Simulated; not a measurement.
A nudged elastic band was laid between two geometries of CH$_{3}$FN$_{2}$Si (8 atoms, charge 0, multiplicity 1).

Theory: UKS B3LYP/def2-SVP.

```
movable images  : 7
climbing image  : yes
spring          : 5.0 eV/Å²
optimiser       : quadratic models (default)
start path      : through a guess of the saddle point
force threshold : 0.05 eV/Å
iteration limit : 60
end points      : relaxed
```

Image 0:

```xyz
8
Properties=species:S:1:pos:R:3
N -1.452 -0.288 -0.247
Si 0.222 -0.486 -0.025
N 1.430 0.600 -0.810
C 1.359 0.800 0.448
F 2.026 1.711 1.150
H -1.912 0.610 -0.352
H -2.083 -1.076 -0.339
H 0.502 -1.929 0.120
```

Image 8:

```xyz
8
Properties=species:S:1:pos:R:3
N -1.952 -0.765 0.417
Si -0.442 -0.812 -0.118
N 1.796 0.754 -0.384
C 0.613 0.746 0.042
F 0.030 1.813 0.623
H 2.257 1.663 -0.237
H -2.573 -1.571 0.357
H 0.363 -1.886 -0.757
```

**Question.** What changes between the two ends?

**Answer.** Bonds broken: N1–H6, Si2–N3. Bonds formed: N3–H6.

**Question.** Give the energies along the band, and the barrier.

**Answer.** The forces met the threshold. The highest image is number 2 of 0 to 8, 43.5 kcal/mol above the first end and 26.6 kcal/mol above the last; the last end lies 17.0 kcal/mol above the first. The profile has 2 maxima (images 2, 5) with wells between them (image 3): this band takes more than one step, which may be the mechanism or a detour left from its start path. The order of the stationary point at the top wasn't checked. The orbitals stay closed-shell, which can raise the energy where a bond breaks towards radicals; this wasn't checked here.

```csv
image,path coordinate (Å),energy (kcal/mol),N1–H6 (Å),Si2–N3 (Å),N3–H6 (Å)
0,0.00,0.0,1.01,1.80,3.37
1,1.30,27.1,1.02,1.93,2.19
2,2.59,43.5,1.24,2.60,1.43
3,3.83,17.4,2.47,2.78,1.03
4,5.07,19.1,3.16,2.88,1.02
5,6.31,22.5,3.78,2.91,1.02
6,7.54,21.1,4.49,2.67,1.02
7,8.78,18.5,4.77,2.73,1.03
8,10.02,17.0,4.90,2.74,1.03
```

**Question.** What is the geometry of the highest image?

**Answer.** 
```xyz
8
Properties=species:S:1:pos:R:3
N -1.201 -0.445 -0.395
Si 0.209 -0.836 0.337
N 0.242 1.651 -0.417
C 1.020 0.893 0.153
F 2.273 1.099 0.623
H -0.834 0.726 -0.599
H -2.060 -0.932 -0.619
H 0.443 -2.212 0.861
```

The run took 12 min on 2 threads of Arm Neoverse V1 (shared host), peak memory 0.25 GiB.
